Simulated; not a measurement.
Computed with an electronic-structure code on PBE0-D4/def2-TZVP structures; ΔE is electronic, products minus reactants. CCSD(T)/CBS adds triple-zeta CCSD(T) − MP2 to the extrapolated MP2 energy (def2 sets, frozen cores). This one scheme is used for every species. DFT in def2-TZVPP. B3LYP here is the variant with VWN-RPA as its local correlation; programs differ in this. For As outer-core shells are correlated without core-valence functions, which leaves a few kJ/mol of doubt a bond. Scalar relativity is left out up to krypton. Each species was taken in one conformer, which may not be the lowest.

Consider the ligand exchange at the Si–C bond: `C[SiH2]CF` + `O[AsH2]` → `C[SiH2][AsH]O` + `CF`.

Problem. Is it downhill or uphill in electronic energy at CCSD(T)/CBS, and by how much? (An estimate is asked.)

Solution. The program gave: Downhill: ΔE = -0.49 eV.

Problem. What do these levels give: r2SCAN-D4, ωB97X-V, ωB97M-V, B2PLYP, B3LYP, CCSD/def2-TZVPP, CCSD(T)/def2-TZVPP, HF/def2-QZVPP, MP2/def2-QZVPP, HF/CBS(def2), MP2/CBS(def2), CCSD/CBS(def2)? (Best estimate.)

Solution. Computed: r2SCAN-D4 -0.48, ωB97X-V -0.44, ωB97M-V -0.43, B2PLYP -0.46, B3LYP -0.43, CCSD/def2-TZVPP -0.46, CCSD(T)/def2-TZVPP -0.47, HF/def2-QZVPP -0.40, MP2/def2-QZVPP -0.51, HF/CBS(def2) -0.40, MP2/CBS(def2) -0.53, CCSD/CBS(def2) -0.47 eV.

Largest T1 diagnostic among the species: 0.012.

The D4 term adds −0.05 eV with B3LYP and −0.03 eV with PBE0; it sums over pairs of atoms, weighted by their polarisabilities, and B3LYP, whose exchange is more repulsive, gets the larger term. In def2-TZVPP, CCSD(T) changes the Hartree–Fock value by −0.06 eV (the triples alone add −0.02 eV) and MP2 changes it by −0.10 eV.

Wall-clock times of runs on species here (5 to 11 atoms): PBE0-D4/def2-TZVPP single point (4 runs), 0.55 to 3.8 s each; wB97X-V/def2-TZVPP single point (4 runs), 1.8 to 12 s each; PBE0-D4/def2-TZVP relaxation (4 runs), 4.2 to 31 s each; CCSD(T)/def2-TZVPP single point (4 runs), 1.5 s to 8.8 min each. They ran on 2 to 4 threads of Arm Neoverse V1 (where recorded). Some hosts were shared with other jobs. The program was a development build.
